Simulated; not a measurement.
A set of 12 reactions (ligand exchange), with CCSD(T)/CBS values in kJ/mol:

```csv
reaction,ΔE
`FC[SiH2]CS` + HI → `FC[SiH2]I` + CH₃SH,-87.4
`[NH]=[Nb]([NH2])([OH])[F]` + CH₃OH → `C[O][Nb](=[NH])([OH])[F]` + NH₃,-58.9
`C=[CH][Al]([F])[SiH3]` + NH₃ → `[NH2][Al]([F])[SiH3]` + `C=C`,-87.5
`BN(C)[SiH2][SiH3]` + `[F][Al]([F])[SH]` → `B[S][Al]([F])[F]` + `CN[SiH2][SiH3]`,56.4
`C[SiH2]CB(F)F` + CH₃OH → `COB(F)F` + `C[SiH2]C`,-108.5
`F[SiH2][SiH2]F` + NH₃ → `N[SiH2][SiH2]F` + H–F,77.7
`[CH3][Y]([NH2])[F]` + HCl → `[CH3][Y]([F])[Cl]` + NH₃,-135.0
`N[Si@H](O)N[Si@@H](N)F` + `N[SiH](O)Cl` → `N[Si@H](Cl)O[Si@@H](N)O` + `N[SiH](N)F`,-49.7
`CC(C)[NH][AlH2]` + `[SiH3]N[SiH3]` → `[AlH2][N]([SiH3])[SiH3]` + `CC(C)N`,-10.1
`[SH][GaH2]` + `N=CO` → `O/C=[N]/[GaH2]` + H₂S,66.0
`[AlH2][CH2]OCS` + `BS` → `B[S][AlH2]` + `COCS`,-123.3
`[OH][W]([OH])([OH])([Cl])([Cl])[Cl]` + H–F → `[OH][W]([OH])([F])([Cl])([Cl])[Cl]` + H₂O,-5.4
```

Computed with an electronic-structure code on PBE0-D4/def2-TZVP structures; ΔE is electronic, products minus reactants. CCSD(T)/CBS adds triple-zeta CCSD(T) − MP2 to the extrapolated MP2 energy (def2 sets, frozen cores). This one scheme is used for every species. DFT in def2-TZVPP. B3LYP here is the variant with VWN-RPA as its local correlation; programs differ in this. Elements past krypton have def2 core potentials. For Ga, I, Nb, W, Y outer-core shells are correlated without core-valence functions, which leaves a few kJ/mol of doubt a bond. Scalar relativity is left out up to krypton. One conformer a species, not always the lowest. Close contacts that the SMILES don't draw, and that count in the energies: H···Al 1.92 Å in `B[S][Al]([F])[F]`.

Q: Give the mean, mean absolute and largest difference (level minus CCSD(T)/CBS, kJ/mol) for: PBE-D4, PBE0-D4, B3LYP-D4, B2PLYP, PBE, PBE0, B3LYP, HF/def2-TZVPP, SCS-MP2/def2-TZVPP, CCSD/def2-TZVPP, HF/def2-QZVPP, SCS-MP2/def2-QZVPP, MP2/CBS(def2), CCSD/CBS(def2). (An estimate is asked.)

A: The calculation gave: 
```json
{"level": "PBE-D4", "mean": "1.9", "mean absolute": "5.8", "largest": "11.6"}
{"level": "PBE0-D4", "mean": "0.4", "mean absolute": "3.4", "largest": "-7.1"}
{"level": "B3LYP-D4", "mean": "0.6", "mean absolute": "4.3", "largest": "-10.3"}
{"level": "B2PLYP", "mean": "-0.5", "mean absolute": "4.0", "largest": "-9.1"}
{"level": "PBE", "mean": "1.4", "mean absolute": "5.4", "largest": "-13.9"}
{"level": "PBE0", "mean": "-0.1", "mean absolute": "3.7", "largest": "-10.1"}
{"level": "B3LYP", "mean": "-0.2", "mean absolute": "5.5", "largest": "-15.7"}
{"level": "HF/def2-TZVPP", "mean": "-4.7", "mean absolute": "11.7", "largest": "-20.2"}
{"level": "SCS-MP2/def2-TZVPP", "mean": "0.0", "mean absolute": "2.8", "largest": "5.9"}
{"level": "CCSD/def2-TZVPP", "mean": "0.8", "mean absolute": "2.7", "largest": "6.2"}
{"level": "HF/def2-QZVPP", "mean": "-5.2", "mean absolute": "12.1", "largest": "-22.5"}
{"level": "SCS-MP2/def2-QZVPP", "mean": "-0.9", "mean absolute": "2.6", "largest": "-4.2"}
{"level": "MP2/CBS(def2)", "mean": "-1.2", "mean absolute": "2.3", "largest": "-7.4"}
{"level": "CCSD/CBS(def2)", "mean": "-0.4", "mean absolute": "1.8", "largest": "-4.1"}
```

The largest T1 diagnostic in the set is 0.022, for `[OH][W]([OH])([OH])([Cl])([Cl])[Cl]` (customary mark 0.02).

CCSD(T)/CBS is a level of theory with its own doubt, and the functionals carry their triple-zeta basis error, so these figures describe this set and don't rank the functionals.

Wall times of runs on species here (2 to 15 atoms): PBE-D4/def2-TZVPP single point (43 runs), 0.2 to 9.1 s each on 2 to 4 threads, plus one NVIDIA H100 GPU for 5 of the runs; PBE0-D4/def2-TZVPP single point (43 runs), 0.15 to 9.5 s each on 2 to 4 threads, plus one NVIDIA H100 GPU for 5 of the runs; CCSD(T)/def2-QZVPP single point (14 runs), 0.75 s to 9.2 min each on 2 to 4 threads, plus one NVIDIA H100 GPU for 4 of the runs; MP2/def2-QZVPP single point (29 runs), 3.2 to 48 s each on 2 to 4 threads, plus one NVIDIA H100 GPU for 6 of the runs; PBE0-D4/def2-TZVP relaxation (43 runs), 0.6 s to 2.4 min each on 2 to 4 threads, plus one NVIDIA H100 GPU for 6 of the runs; PBE0-D4/def2-TZVP vibrational analysis (32 runs), 0.8 s to 4.5 min each on 2 to 4 threads, plus one NVIDIA H100 GPU for one of the runs. They ran on various AMD EPYC, Arm Neoverse and Intel Xeon processors (where recorded). Some hosts and some GPUs were shared, and the program was a development build.
